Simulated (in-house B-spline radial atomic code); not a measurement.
Orbital energies and mean radii along the 110-electron series, configuration [Rn] 5f14 6d9 7s1. The effective charge is n√(-2ε), a non-relativistic measure. Computed with a B-spline radial code for spherical atoms: non-relativistic Hartree-Fock, average of the configuration, point nuclei.

For ions that NIST doesn't list, the configuration is carried over from the isoelectronic series.

This level leaves out relativity, spin-orbit splitting included, which matters for heavy ions.

```json
{"ion": "Ds", "Z": "110", "energy of 5f (Eh)": "-3.31", "mean radius of 5f (bohr)": "0.71675", "energy of 6d (Eh)": "-0.48236", "mean radius of 6d (bohr)": "1.8114", "effective charge of 5f": "12.865"}
{"ion": "Rg+", "Z": "111", "energy of 5f (Eh)": "-4.071", "mean radius of 5f (bohr)": "0.69717", "energy of 6d (Eh)": "-0.90857", "mean radius of 6d (bohr)": "1.6796", "effective charge of 5f": "14.267"}
{"ion": "Cn2+", "Z": "112", "energy of 5f (Eh)": "?", "mean radius of 5f (bohr)": "?", "energy of 6d (Eh)": "?", "mean radius of 6d (bohr)": "?", "effective charge of 5f": "?"}
{"ion": "Fl4+", "Z": "114", "energy of 5f (Eh)": "-6.8209", "mean radius of 5f (bohr)": "0.64523", "energy of 6d (Eh)": "-2.54", "mean radius of 6d (bohr)": "1.4232", "effective charge of 5f": "18.467"}
{"ion": "Mc5+", "Z": "115", "energy of 5f (Eh)": "-7.8633", "mean radius of 5f (bohr)": "0.62984", "energy of 6d (Eh)": "-3.1759", "mean radius of 6d (bohr)": "1.3622", "effective charge of 5f": "19.828"}
{"ion": "Lv6+", "Z": "116", "energy of 5f (Eh)": "?", "mean radius of 5f (bohr)": "?", "energy of 6d (Eh)": "?", "mean radius of 6d (bohr)": "?", "effective charge of 5f": "?"}
{"ion": "Ts7+", "Z": "117", "energy of 5f (Eh)": "-10.114", "mean radius of 5f (bohr)": "0.60147", "energy of 6d (Eh)": "-4.5675", "mean radius of 6d (bohr)": "1.2605", "effective charge of 5f": "22.488"}
{"ion": "Og8+", "Z": "118", "energy of 5f (Eh)": "-11.319", "mean radius of 5f (bohr)": "0.58836", "energy of 6d (Eh)": "-5.3199", "mean radius of 6d (bohr)": "1.2172", "effective charge of 5f": "23.789"}
```

Q: Fill in the row of Cn2+.

A: energy of 5f (Eh): -4.9187; mean radius of 5f (bohr): 0.6788; energy of 6d (Eh): -1.4013; mean radius of 6d (bohr): 1.5772; effective charge of 5f: 15.682.

Q: Fill in the row of Lv6+.

A: energy of 5f (Eh): -8.9618; mean radius of 5f (bohr): 0.61528; energy of 6d (Eh): -3.8524; mean radius of 6d (bohr): 1.3085; effective charge of 5f: 21.168.

Q: How does the screening of 5f change?

A: Z less the effective charge goes from 97.14 at Z = 110 to 94.21 at Z = 118.

Timing: 8 timed runs behind this took 0.12 to 0.41 s of wall time each (median 0.14 s), on one thread (processor not recorded).
